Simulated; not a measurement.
The gradient vanishes at this geometry of NiH2 (point group C2v).

```xyz
3

Ni     0.0000     0.0383    -0.9892
H      0.7961    -0.0209     0.4947
H     -0.7961    -0.0174     0.4946
```
Charge 0, spin multiplicity 5.

Problem. Is this stationary point a minimum or a saddle point for r2SCAN/def2-TZVP, unrestricted as run? Give the evidence from the Hessian.

Solution. Minimum. Harmonic wavenumbers (cm⁻¹): 656, 1238, 1287. At this level the state lies 73.0 kcal/mol above the end found at multiplicity 1. At this point <S²> = 6.01.
